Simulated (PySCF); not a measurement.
Species: p-anisaldehyde, C8H8O2.
Geometry (PBE0-D3(BJ)/def2-SVP, Å), atoms numbered from 1 in this order:
```
atom  x, y, z in Å
C1    -2.745    0.174   -0.120
O2    -1.753   -0.788   -0.359
C3    -0.467   -0.468   -0.154
C4    -0.032    0.795    0.281
C5     1.325    1.026    0.465
C6     2.264    0.018    0.222
C7     3.698    0.280    0.425
O8     4.162    1.328    0.803
C9     1.818   -1.239   -0.212
C10    0.469   -1.485   -0.400
H11   -3.706   -0.305   -0.345
H12   -2.748    0.505    0.933
H13   -2.625    1.057   -0.772
H14   -0.746    1.596    0.476
H15    1.690    1.999    0.803
H16    4.363   -0.594    0.198
H17    2.548   -2.031   -0.403
H18    0.101   -2.456   -0.737
```

Computed with PySCF at PBE0/pcSseg-1 and B3LYP/def2-SVPD, non-relativistic, on one gas-phase PBE0-D3(BJ)/def2-SVP geometry that isn't relaxed in the solvent. The solvent is an IEF-PCM continuum (Bondi radii, 1.10 Å for H, scaled by 1.2). The model holds no explicit solvent molecules, cavitation or dispersion.

Gas phase at PBE0/pcSseg-1: HOMO -6.90 eV, LUMO -1.56 eV, dipole 4.08 D.

Task: What does the continuum do to the energy, the frontier levels and the dipole at PBE0/pcSseg-1 in chloroform, acetone and methanol?

Result: 
| solvent | ε | E(solvent) − E(gas) (kcal/mol) | polarisation term (kcal/mol) | distortion of the solute (kcal/mol) | HOMO (eV) | LUMO (eV) | dipole (D) |
| --- | --- | --- | --- | --- | --- | --- | --- |
| chloroform | 4.711 | -5.50 | -6.20 | 0.70 | -6.86 | -1.61 | 4.85 |
| acetone | 20.49 | -7.34 | -8.61 | 1.27 | -6.86 | -1.64 | 5.07 |
| methanol | 32.61 | -7.57 | -8.92 | 1.35 | -6.87 | -1.65 | 5.10 |

Polarisation term: ½ Σ q·V over the induced surface charges. Distortion: the rise of the solute's own energy as its density leaves the gas-phase optimum. From chloroform to methanol the lowering changes by a factor 1.38, Onsager's factor (ε − 1)/(2ε + 1) by 1.34 and ε itself by 6.9.

Task: Which radius a makes the point-dipole formula ΔE = −[(ε − 1)/(2ε + 1)]·μ²/a³ give the value in methanol, with the gas-phase dipole?

Result: μ = 1.607 au and |ΔE| = 0.01207 Eh give a = 2.47 Å; the farthest nucleus lies 4.16 Å from the centroid of the nuclei, so such a sphere wouldn't even hold the nuclei. The formula assumes a rigid point dipole at the centre of a sphere.

Task: Give the dipole vector in the frame of the coordinates (D, pointing from negative to positive charge), gas and methanol.

Result: Gas (-3.88, -1.10, -0.66), solvent (-4.79, -1.51, -0.86). Its length changes by +25 % and its direction by 2°.

Task: Which Hirshfeld charges (PBE0/pcSseg-1) respond most in acetone (means over atoms taken as equivalent)?

Result: 
| atoms | environment | gas (e) | solvent (e) | change |
| --- | --- | --- | --- | --- |
| O8 | aldehyde oxygen | -0.236 | -0.280 | -0.044 |
| H16 | formyl hydrogen | +0.037 | +0.051 | +0.014 |
| H14/H18 | aromatic hydrogen | +0.051 | +0.059 | +0.008 |
| C6 | substituted aromatic carbon | -0.037 | -0.044 | -0.007 |
| H11/H12/H13 | methyl hydrogen | +0.051 | +0.058 | +0.007 |
| O2 | aryl ether oxygen | -0.097 | -0.103 | -0.006 |
| H15/H17 | aromatic hydrogen | +0.054 | +0.060 | +0.006 |
| C7 | aldehyde carbon | +0.112 | +0.115 | +0.003 |

Gas phase at B3LYP/def2-SVPD: HOMO -6.75 eV, LUMO -1.85 eV, dipole 4.23 D.

Task: What does the continuum do to the energy, the frontier levels and the dipole at B3LYP/def2-SVPD in chloroform and acetone?

Result: 
```
   solvent      ε  E(solvent) − E(gas) (kcal/mol)  polarisation term (kcal/mol)  distortion of the solute (kcal/mol)  HOMO (eV)  LUMO (eV)  dipole (D)
chloroform  4.711                           -5.32                         -6.13                                 0.81      -6.67      -1.89        5.14
   acetone  20.49                           -7.12                         -8.59                                 1.47      -6.66      -1.91        5.42
```

Task: How does the static polarisability (B3LYP/def2-SVPD, frozen core, with the continuum's full static response) change?

Result: 
```tsv
medium	isotropic (au)	principal values (au)	⟨r²⟩ of the electrons (bohr²)
gas	107.7	60.7, 104.3, 158.2	1752.1
chloroform	137.7	75.1, 135.1, 203.0	1752.3
acetone	150.1	82.9, 148.1, 219.2	1752.4
```

The isotropic value in acetone is 1.39 times the gas-phase one; no cavity-field correction is applied. ⟨r²⟩ is taken about the centre of nuclear charge.

Wall times with 18 atoms in the input: PBE0/pcSseg-1 NMR shielding (4 runs), 50 to 55 s each; TDDFT B3LYP/def2-SVPD (3 runs), 85 s to 14 min each. They ran on one thread (processor not recorded). The times give a sense of scale, and aren't a controlled comparison.
